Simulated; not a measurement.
Reactions of CH6BBrSi, SMILES `BC([SiH3])Br`.

Calculated with an electronic-structure code (gas phase, PBE0-D4/def2-TZVP geometries, no zero-point term in ΔE). CCSD(T)/CBS adds triple-zeta CCSD(T) − MP2 to the extrapolated MP2 energy (def2 sets, frozen cores). This one scheme is used for every species. Double bonds are as drawn, so ΔE can hold a change between cis and trans. Functionals use def2-TZVPP. For As, Br outer-core shells are correlated without core-valence functions, which leaves a few kJ/mol of doubt a bond. Scalar relativity is left out up to krypton. One conformer a species, not always the lowest. Close contacts that the SMILES don't draw, and that count in the energies: Br···B 2.32 Å in `BCBr`; Br···B 2.28 Å in `BC(C)Br`; Br···B 2.29 Å in `[SiH3]BCBr`.

```json
{"reaction": "`BC([SiH3])Br` + H₂ → `BCBr` + SiH₄", "r2SCAN-D4 (eV)": "-0.29", "PBE-D4 (eV)": "-0.30", "ωB97X-V (eV)": "-0.29", "HF/CBS(def2) (eV)": "-0.45"}
{"reaction": "`BC([SiH3])Br` + HCl → `[SiH3]C(Cl)Br` + BH₃", "r2SCAN-D4 (eV)": "1.11", "PBE-D4 (eV)": "1.09", "ωB97X-V (eV)": "1.04", "HF/CBS(def2) (eV)": "0.99"}
{"reaction": "`BC([SiH3])Br` + `C/N=C(\\C)O` → `C/C(O)=N\\[SiH3]` + `BC(C)Br`", "r2SCAN-D4 (eV)": "-1.05", "PBE-D4 (eV)": "-1.00", "ωB97X-V (eV)": "-0.94", "HF/CBS(def2) (eV)": "-0.98"}
{"reaction": "`BC([SiH3])Br` + `[SiH3]S` → `BC([SiH3])S[SiH3]` + HBr", "r2SCAN-D4 (eV)": "-0.05", "PBE-D4 (eV)": "-0.09", "ωB97X-V (eV)": "-0.03", "HF/CBS(def2) (eV)": "0.12"}
{"reaction": "`BC([SiH3])Br` + `N=CBO` → `BBC=N` + `OC([SiH3])Br`", "r2SCAN-D4 (eV)": "2.67", "PBE-D4 (eV)": "2.59", "ωB97X-V (eV)": "2.76", "HF/CBS(def2) (eV)": "2.76"}
{"reaction": "`BC([SiH3])Br` → `B[SiH2]CBr`", "r2SCAN-D4 (eV)": "0.47", "PBE-D4 (eV)": "0.44", "ωB97X-V (eV)": "0.43", "HF/CBS(def2) (eV)": "0.38"}
{"reaction": "`BC([SiH3])Br` + `CO[SiH2][SiH3]` → `[SiH3]O[SiH2][SiH3]` + `BC(C)Br`", "r2SCAN-D4 (eV)": "-1.83", "PBE-D4 (eV)": "-1.72", "ωB97X-V (eV)": "-1.73", "HF/CBS(def2) (eV)": "-1.79"}
{"reaction": "`BC([SiH3])Br` → `[SiH3]BCBr`", "r2SCAN-D4 (eV)": "-0.01", "PBE-D4 (eV)": "-0.09", "ωB97X-V (eV)": "0.07", "HF/CBS(def2) (eV)": "0.25"}
{"reaction": "`BC([SiH3])Br` + `CSCS` → `CSCS[SiH3]` + `BCBr`", "r2SCAN-D4 (eV)": "-0.72", "PBE-D4 (eV)": "-0.75", "ωB97X-V (eV)": "-0.64", "HF/CBS(def2) (eV)": "-0.49"}
{"reaction": "`BC([SiH3])Br` + `CO[AsH2]` → `CO[AsH][SiH3]` + `BCBr`", "r2SCAN-D4 (eV)": "-0.29", "PBE-D4 (eV)": "-0.35", "ωB97X-V (eV)": "-0.19", "HF/CBS(def2) (eV)": "-0.09"}
```

Q: Give the CCSD(T)/CBS values in the same order. (An estimate is asked.)

A: The calculation gave: -0.27, 1.06, -1.00, -0.04, 2.87, 0.46, -1.84, 0.04, -0.68, -0.23 eV.

Largest T1 diagnostic: 0.015, for `BBC=N`.

Wall times of runs on species here (2 to 14 atoms): PBE-D4/def2-TZVPP single point (24 runs), 0.1 to 5.5 s each on 2 to 4 threads; PBE0-D4/def2-TZVPP single point (24 runs), 0.05 to 8 s each on 2 to 4 threads; r2SCAN-D4/def2-TZVPP single point (24 runs), 0.2 to 9.6 s each on 2 to 4 threads; PBE0-D4/def2-TZVP relaxation (24 runs), 0.15 s to 3.1 min each on 2 to 4 threads; CCSD(T)/def2-TZVPP single point (24 runs), 0.1 s to 17 min each on 2 to 4 threads, plus one NVIDIA H100 GPU for one of the runs; PBE0-D4/def2-TZVP vibrational analysis (18 runs), 0.15 s to 13 min each on 2 to 4 threads. They ran on various AMD EPYC, Arm Neoverse and Intel Xeon processors (where recorded). Some hosts and some GPUs were shared, so the times are rough. The program was a development build.
